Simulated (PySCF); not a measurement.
A side-by-side comparison of computed properties.

First species: SnH2Me(OiPr), C4H12OSn.
Geometry (PBE0-D3(BJ)/def2-SVP, Å), atoms numbered from 1 in this order:
```
atom  x, y, z in Å
Sn1    0.437    1.688    0.588
H2     0.359    1.616    2.304
H3     2.069    1.696    0.043
C4    -0.761    3.260   -0.224
H5    -1.801    3.129    0.104
H6    -0.723    3.216   -1.321
H7    -0.396    4.239    0.115
O8    -0.402    0.044   -0.172
C9     0.295   -1.170   -0.292
C10   -0.502   -2.059   -1.230
C11    0.513   -1.828    1.064
H12    1.294   -1.000   -0.752
H13   -1.496   -2.260   -0.800
H14    0.006   -3.020   -1.405
H15   -0.646   -1.555   -2.196
H16    1.114   -1.184    1.728
H17   -0.456   -2.006    1.556
H18    1.040   -2.790    0.968
```

Second species: C₇H₁₀OSi.
SMILES: `C#C[SiH2]O/C=C/CC=C`

Levels: wB97X-D/def2-SVPD for HOMO energy, LUMO energy, HOMO–LUMO gap and static isotropic polarisability; TDDFT wB97X-D/def2-SVPD for lowest singlet excitation; TDA wB97X-D/def2-SVPD for lowest triplet excitation (Tamm–Dancoff). Geometries: PBE0-D3(BJ)/def2-SVP. All species are isolated and taken at one optimised geometry (atoms past krypton carry core potentials, spin–orbit coupling is left out); the electronic structure was computed with PySCF and density fitting.

Dipoles, sizes and rotational constants follow the conformer. The torsions of the flexible species, by atom-mapped SMILES:
- `[CH:1]#[C:2][SiH2:3][O:4]/[CH:5]=[CH:6]/[CH2:7][CH:8]=[CH2:9]`: C2–Si3–O4–C5 65°, Si3–O4–C5–C6 -4°, C5–C6–C7–C8 -116°, C6–C7–C8–C9 -119°

| property | column X | column Y |
| --- | --- | --- |
| HOMO energy | -9.15 eV | -8.54 eV |
| LUMO energy | 1.53 eV | 1.16 eV |
| HOMO–LUMO gap | 10.68 eV | 9.70 eV |
| lowest singlet excitation | 6.16 eV | 5.79 eV |
| lowest triplet excitation (Tamm–Dancoff) | 5.77 eV | 4.29 eV |
| static isotropic polarisability | 95.2 au | 112.8 au |

Task: Which column belongs to which species?

Result: Column X is the first species and column Y the second. The first has 18 atoms and 94 electrons, the second 19 and 74.

Task: How does each property change from the first species to the second?

Result: HOMO energy +0.61 eV; LUMO energy -0.37 eV; HOMO–LUMO gap -0.98 eV; lowest singlet excitation -0.37 eV; lowest triplet excitation (Tamm–Dancoff) -1.48 eV; static isotropic polarisability +17.6 au.

On the first: S1 lies 4.52 eV below the HOMO–LUMO gap; its leading configuration is HOMO→LUMO, weight 0.60. The vertical singlet–triplet gap S1 − T1 is 0.39 eV (TDDFT singlet less Tamm–Dancoff triplet; S1: HOMO→LUMO, weight 0.60; T1: HOMO→LUMO, weight 0.57). Atoms past krypton carry effective core potentials; spin–orbit coupling is left out.

On the second: No computed singlet falls in the visible range (750 to 380 nm, 1.65 to 3.26 eV); S1 lies 2.53 eV above its blue end. S1 lies 3.91 eV below the HOMO–LUMO gap; its leading configuration is HOMO→LUMO, weight 0.65.

Time and hardware: of two timed runs behind this (TDDFT wB97X-D/def2-SVPD; inputs of 18 to 19 atoms), the shorter took 2.7 min of wall time and the longer 11 min, on one thread of AMD EPYC or Intel Xeon at 2.7 GHz. The hosts were shared, so the times are rough.
